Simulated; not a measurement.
Results of a calculation; reference values are marked as such.
Species: Rg+. Configuration: [Rn] 5f14 7s(up 0.5, down 0.5) 6d(up 4.5, down 4.5) (fractional occupations, a model configuration). Code: a radial shooting solver on a logarithmic mesh with Libxc functionals. Model: scalar-relativistic Kohn-Sham, SCAN, spin-polarised, spherical densities, finite nucleus; meta-GGA in the generalised Kohn-Sham scheme; Fermi nuclear charge, rms radius 6.05 fm (estimated from 0.836 A^(1/3) + 0.57 fm).

X-ray form factor f0, the Fourier transform of the density (f0(0) = 110):

| sin(theta)/lambda (1/angstrom) | f0 (electrons) |
|---|---|
| 0.05 | 108.767 |
| 0.1 | 105.395 |
| 0.15 | 100.650 |
| 0.2 | 95.328 |
| 0.25 | 89.988 |
| 0.3 | 84.915 |
| 0.4 | 75.889 |
| 0.5 | 68.276 |
| 0.6 | 61.829 |
| 0.8 | 51.630 |
| 1 | 44.104 |
| 1.25 | 37.293 |
| 1.5 | 32.244 |
| 2 | 24.471 |

The run behind this took 0.44 s on one thread (processor not recorded).
